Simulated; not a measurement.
Reactions of C$_{2}$H$_{6}$SiTe, SMILES `C=C([SiH3])[TeH]`.

Calculated with an electronic-structure code (gas phase, PBE0-D4/def2-TZVP geometries, no zero-point term in ΔE). CCSD(T)/CBS is the MP2 limit (def2-TZVPP, def2-QZVPP) plus CCSD(T) − MP2 in def2-TZVPP, frozen cores. This one scheme is used for every species, atoms too. For atomizations the MP2-based limit and the directly extrapolated one differ by several kJ/mol either way, and by 10 to 25 for some Ge, Se and Sn compounds, so smaller differences from it don't rank the levels. Functionals use def2-TZVPP. Open shells (•) are unrestricted, without spin–orbit coupling. Spin–orbit coupling would lower the free atoms: a little for C, Si; strongly for Te. Elements past krypton have def2 core potentials. Bonds to Te are less sure, by a few kJ/mol each and by 10 to 20 or more in all where they break to atoms, as the def2 sets lack core-valence functions. One conformer a species, not always the lowest.

```json
{"reaction": "`C=C([SiH3])[TeH]` + CH₄ → `C=C(C)[TeH]` + SiH₄", "PBE-D4 (kJ/mol)": "41", "B2PLYP (kJ/mol)": "40", "HF/CBS(def2) (kJ/mol)": "34", "MP2/CBS(def2) (kJ/mol)": "45", "CCSD(T)/CBS(def2) (kJ/mol)": "42"}
{"reaction": "`C=C([SiH3])[TeH]` → 2 C• + 6 H• + Si• + Te•", "PBE-D4 (kJ/mol)": "3381", "B2PLYP (kJ/mol)": "3293", "HF/CBS(def2) (kJ/mol)": "2432", "MP2/CBS(def2) (kJ/mol)": "3370", "CCSD(T)/CBS(def2) (kJ/mol)": "3351"}
{"reaction": "`C=C([SiH3])[TeH]` + `CCl` → `ClC[TeH]` + `C=C[SiH3]`", "PBE-D4 (kJ/mol)": "27", "B2PLYP (kJ/mol)": "23", "HF/CBS(def2) (kJ/mol)": "17", "MP2/CBS(def2) (kJ/mol)": "29", "CCSD(T)/CBS(def2) (kJ/mol)": "25"}
{"reaction": "`C=C([SiH3])[TeH]` + CH₃OH → `C=C([SiH3])OC` + H₂Te", "PBE-D4 (kJ/mol)": "13", "B2PLYP (kJ/mol)": "15", "HF/CBS(def2) (kJ/mol)": "8", "MP2/CBS(def2) (kJ/mol)": "38", "CCSD(T)/CBS(def2) (kJ/mol)": "27"}
{"reaction": "`C=C([SiH3])[TeH]` + `BO` → `OB[TeH]` + `C=C[SiH3]`", "PBE-D4 (kJ/mol)": "-76", "B2PLYP (kJ/mol)": "-76", "HF/CBS(def2) (kJ/mol)": "-83", "MP2/CBS(def2) (kJ/mol)": "-68", "CCSD(T)/CBS(def2) (kJ/mol)": "-72"}
{"reaction": "`C=C([SiH3])[TeH]` + `NBF` → `NB(F)[TeH]` + `C=C[SiH3]`", "PBE-D4 (kJ/mol)": "-57", "B2PLYP (kJ/mol)": "-59", "HF/CBS(def2) (kJ/mol)": "-69", "MP2/CBS(def2) (kJ/mol)": "-52", "CCSD(T)/CBS(def2) (kJ/mol)": "-56"}
{"reaction": "`C=C([SiH3])[TeH]` + H₂S → `C=C([SiH3])S` + H₂Te", "PBE-D4 (kJ/mol)": "7", "B2PLYP (kJ/mol)": "11", "HF/CBS(def2) (kJ/mol)": "8", "MP2/CBS(def2) (kJ/mol)": "23", "CCSD(T)/CBS(def2) (kJ/mol)": "19"}
{"reaction": "`C=C([SiH3])[TeH]` + trifluoromethane → `FC(F)(F)[TeH]` + `C=C[SiH3]`", "PBE-D4 (kJ/mol)": "34", "B2PLYP (kJ/mol)": "39", "HF/CBS(def2) (kJ/mol)": "42", "MP2/CBS(def2) (kJ/mol)": "54", "CCSD(T)/CBS(def2) (kJ/mol)": "44"}
{"reaction": "`C=C([SiH3])[TeH]` + PH₃ → `P[TeH]` + `C=C[SiH3]`", "PBE-D4 (kJ/mol)": "-56", "B2PLYP (kJ/mol)": "-57", "HF/CBS(def2) (kJ/mol)": "-70", "MP2/CBS(def2) (kJ/mol)": "-50", "CCSD(T)/CBS(def2) (kJ/mol)": "-53"}
{"reaction": "`C=C([SiH3])[TeH]` + NH₃ → `C=C(N)[TeH]` + SiH₄", "PBE-D4 (kJ/mol)": "39", "B2PLYP (kJ/mol)": "43", "HF/CBS(def2) (kJ/mol)": "43", "MP2/CBS(def2) (kJ/mol)": "57", "CCSD(T)/CBS(def2) (kJ/mol)": "55"}
```

Largest T1 diagnostic: 0.014, for `BO`.

Wall times of runs on species here (3 to 13 atoms): PBE0-D4/def2-TZVPP single point (22 runs), 0.25 to 6.5 s each; PBE-D4/def2-TZVPP single point (22 runs), 0.2 to 12 s each; PBE0-D4/def2-TZVP relaxation (22 runs), 0.6 to 80 s each; CCSD(T)/def2-QZVPP single point (11 runs), 3 s to 2.8 min each; MP2/def2-QZVPP single point (11 runs), 5.5 to 37 s each; PBE0-D4/def2-TZVP vibrational analysis (19 runs), 1.5 s to 2.9 min each. They ran on 2 to 4 threads of various AMD EPYC, Arm Neoverse and Intel Xeon processors (where recorded). Some hosts were shared, so the times are rough. The program was a development build.
